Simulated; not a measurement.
Consider the hydrogenolysis of a B–C bond: `CBCBO` + H₂ → `BO` + `CBC`.

Computed with an electronic-structure code on PBE0-D4/def2-TZVP structures; ΔE is electronic, products minus reactants. CCSD(T)/CBS is the MP2 limit (def2-TZVPP, def2-QZVPP) plus CCSD(T) − MP2 in def2-TZVPP, frozen cores. This one scheme is used for every species. DFT in def2-TZVPP. One conformer a species, not always the lowest.

CCSD(T)/CBS gives -0.2 kJ/mol.

Question: Another level gave -7.3 kJ/mol. Which?
A. PBE/def2-TZVPP
B. HF/def2-TZVPP
C. B2PLYP/def2-TZVPP
D. PBE-D4/def2-TZVPP

Answer: C. B2PLYP -7.3, PBE 0.4, HF/def2-TZVPP -28.6, PBE-D4 6.0 kJ/mol.

Largest T1 diagnostic among the species: 0.014.

In def2-TZVPP, CCSD(T) changes the Hartree–Fock value by +27.0 kJ/mol (the triples alone add +5.2 kJ/mol) and MP2 changes it by +31.6 kJ/mol. From PBE to PBE0 (25 % exact exchange), in def2-TZVPP and without D4, ΔE moves by −3.8 kJ/mol. The D4 term adds +8.7 kJ/mol with B3LYP and +4.9 kJ/mol with PBE0; it sums over pairs of atoms, weighted by their polarisabilities, and B3LYP, whose exchange is more repulsive, gets the larger term.

B3LYP here is the variant with VWN-RPA as its local correlation; programs differ in this.

CCSD(T)/CBS has its own doubt, a few kJ/mol and more with outer-core shells, so smaller differences from it don't rank the levels.

Wall-clock times of runs on species here (2 to 13 atoms): PBE-D4/def2-TZVPP single point (4 runs), 0.1 to 2.7 s each; MP2/def2-QZVPP single point (2 runs), 23 to 26 s each. They ran on 2 to 4 threads of Arm Neoverse V1 (where recorded). Some hosts were shared with other jobs. The program was a development build.
